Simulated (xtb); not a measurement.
hydrogen fluoride, charge +1, doublet, at a GFN2-xTB geometry (a state made from the parent by changing its charge; the spin is typed, not shown lowest); GFN2-xTB with ALPB(water) run with xtb.

This input is right and runs as meant.

The xtb input:
```
$ xtb mol.xyz --gfn 2 --chrg 1 --uhf 1 --alpb water --json

# file mol.xyz
2

F     -0.00000000    -0.00000000    -0.10445419
H      0.00000000     0.00000000     0.94008767
```

It converges to -4.64965 Eh.

Edit:
```diff
-$ xtb mol.xyz --gfn 2 --chrg 1 --uhf 1 --alpb water --json
+$ xtb mol.xyz --gfn 2 --chrg 1 --uhf 2 --alpb water --json
```

**Question.** What happens when this is run?

**Answer.** --uhf was given the multiplicity, not the number of unpaired electrons. The program accepts it and gives the same energy as the correct input, -4.64965 Eh, so here the slip does no harm.

Edit:
```diff
 2
-
```

**Question.** Predict the outcome of the edited job.

**Answer.** The XYZ file lacks its comment line. The program stops before any SCF cycle: `-1- Error: Atom number missmatch in xyz file`.

Edit:
```diff
-H      0.00000000     0.00000000     0.94008767
+H     0.00000000    0.00000000
```

**Question.** What happens when this is run?

**Answer.** The z coordinate of atom 2 was lost. The program stops before any SCF cycle: `-1- Error: Could not parse coordinates from xyz file`.

Edit:
```diff
 # file mol.xyz
-2
+3
+H     0.00000000    0.00000000    0.94008767
```

**Question.** Predict the outcome of the edited job.

**Answer.** The line of atom 2 was pasted twice. The program stops before any SCF cycle: `-1- Found *very* short distance of  0.000E+00 for H2-H3`.
